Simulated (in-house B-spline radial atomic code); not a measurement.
OEP/ALDAx excitations of the protactinium ion Pa⁵⁺

Method: OEP/ALDAx. Computed with an all-electron radial atomic-structure program (B-spline basis): linear response of the closed shell [Xe] 4f14 5d10 6s2 6p6 with the adiabatic LDA exchange kernel on the exchange-only optimised effective potential; scalar-relativistic (spin-free one-electron X2C), finite nucleus, no spin-orbit coupling, no double excitations, S, P, D and F terms only; shells from n = 4 respond. Only terms of natural parity with L up to 3 were computed.

Spin-orbit coupling is strong here, so these LS terms don't match observed levels.

Command:
```bash
python run_td.py task.json out
```
Settings (radii: box in bohr, nucleus in fm):
```
Z                        91
electrons                86
configuration            [Xe] 4f14 5d10 6s2 6p6
hamiltonian              x2c
method                   oep
box_radius               16.35
rms_radius               5.69952
intervals                102
```

Time taken, with all properties: 13 s on 1 thread of Arm Neoverse N1, with other jobs on the host.

The lowest states, in the order of their Tamm-Dancoff energies; the method's threshold (minus the highest occupied level) is 76.06 eV. Labels give the largest channel, * marks a mixed state, and oscillator strengths are full-response dipole values. Semilocal kernels can invert the small singlet-triplet splittings of Rydberg terms. Energies in eV:

```csv
state,full response,Tamm-Dancoff,oscillator strength
6p → 5f 3D,16.404,16.465,-
6p → 5f 1D,19.677,19.933,-
6p → 6d 3P,?,?,-
6p → 6d 3F,?,?,-
6p → 6d 1F,27.152,27.186,-
6p → 7s 3P,30.83,30.85,-
```

Where does 6p → 6d 3F lie?

At 25.521 eV in full response, 25.573 eV in Tamm-Dancoff.

Where does 6p → 6d 3P lie?

At 24.964 eV in full response, 25.031 eV in Tamm-Dancoff.

How large is the singlet-triplet splitting of 6p → 5f (D terms) in Tamm-Dancoff?

3.47 eV, from the unrounded values.

What polarisabilities and dispersion coefficient does the method give?

Dipole 6.1 bohr³, quadrupole 20.83 bohr⁵, C6 39.77 hartree·bohr⁶ for two such species.
